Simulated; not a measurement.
Starting geometry of a relaxation: C2H8Si3, drawn as C[Si]1=[SiH][SiH2]C1.

```xyz
13

C      2.5079    -0.0169     0.2237
Si     0.6625     0.0242    -0.0444
Si    -2.1972     0.0149    -0.1963
Si    -0.5799     0.4422    -1.6320
C     -0.8553    -0.2990     1.0224
H      2.7216    -0.3042     1.2735
H      2.9325     0.9875     0.0202
H      2.9639    -0.7583    -0.4640
H     -2.9875     1.2102     0.1326
H     -2.9440    -1.2048    -0.5372
H     -0.4429     0.8357    -3.0419
H     -0.8749    -1.3500     1.3765
H     -0.9067     0.4183     1.8670
```
Charge 0, spin multiplicity 1.

Method: PBE0/def2-TZVP, restricted.

After 8 energy evaluations the energy has fallen by 10.6 kcal/mol and the intended bonds are there. The end point (Cs): first-order saddle, 109i cm⁻¹. The lowest imaginary mode moves mainly H8, H7, H6. The symmetry of the start probably held the run here.
Displaced along the imaginary mode, the structure relaxes by a further 0.68 kcal/mol and now the bonds are those of the previous point (now against before: another conformation, C–Si–C–H torsions 60/63/180° against 0/63/120°). The end point (Cs): minimum.

Final geometry:
```xyz
13

C      2.4567    -0.0216     0.2906
Si     0.6550     0.0937    -0.1863
Si    -2.1536     0.0051    -0.2253
Si    -0.6170     0.6624    -1.8030
C     -0.7337    -0.4066     0.9792
H      2.6595     0.5959     1.1696
H      3.0927     0.3175    -0.5287
H      2.7219    -1.0536     0.5355
H     -3.0685     1.0455     0.3257
H     -2.9909    -1.1902    -0.5310
H     -0.5107     1.1987    -3.1793
H     -0.7250    -1.4646     1.2547
H     -0.7861     0.1935     1.8917
```

Bonds are judged by distance (1.2 times the sum of covalent radii, 1.32 for bridging hydrogen, 1.5 where pieces are held stiffly; atoms across a flat four-ring of two O, N, S or halogen bridges, and doubly bridged s-block atoms, are not joined).
